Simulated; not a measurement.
C2H4BBr (`BrC1BC1`), 8 atoms. Total charge 0; spin multiplicity 1. Correlated methods include outer-core shells of Br, which these sets cover unevenly. Scalar relativity is left out up to krypton. All runs use 2 threads of an Arm Neoverse V2 on a shared host. Correlated methods freeze the cores.

Q: Give the basis size and wall time and peak host memory of each of these runs. RKS CAM-B3LYP-D4/def2-TZVPP energy; RKS B97M-V/def2-TZVPP energy; RKS PBE0-D4/def2-TZVP frequencies; RKS BHLYP-D4/def2-TZVPP energy; RKS PBE0-D4/def2-QZVPP energy; RKS revPBE-D4/def2-TZVPP energy; RKS ωB97M-V/def2-QZVPP energy; RHF-CCSD(T)/def2-SVP energy; direct RPA on PBE orbitals/def2-TZVPP energy; RKS ωB97M-V/def2-SVP energy; RHF-CCSD(T)/def2-TZVPP energy; RHF-MP2/def2-QZVPP energy. (Best estimate.)

A: the program gave: Other jobs shared the machine, so times are rough.

```tsv
level	job	functions	wall time	peak host memory (GiB)
RKS revPBE-D4/def2-TZVPP	energy	197	2.4 s	0.22
RKS BHLYP-D4/def2-TZVPP	energy	197	3.6 s	0.44
RKS CAM-B3LYP-D4/def2-TZVPP	energy	197	4 s	0.47
RHF-CCSD(T)/def2-SVP	energy	94	5.5 s	0.41
direct RPA on PBE orbitals/def2-TZVPP	energy	197	5.5 s	0.41
RKS ωB97M-V/def2-SVP	energy	94	6 s	0.41
RKS PBE0-D4/def2-QZVPP	energy	380	9.5 s	1
RKS B97M-V/def2-TZVPP	energy	197	11 s	0.28
RHF-MP2/def2-QZVPP	energy	380	23 s	1.8
RKS ωB97M-V/def2-QZVPP	energy	380	24 s	1.3
RHF-CCSD(T)/def2-TZVPP	energy	197	110 s	2.4
RKS PBE0-D4/def2-TZVP	frequencies	165	2.2 min	0.41
```
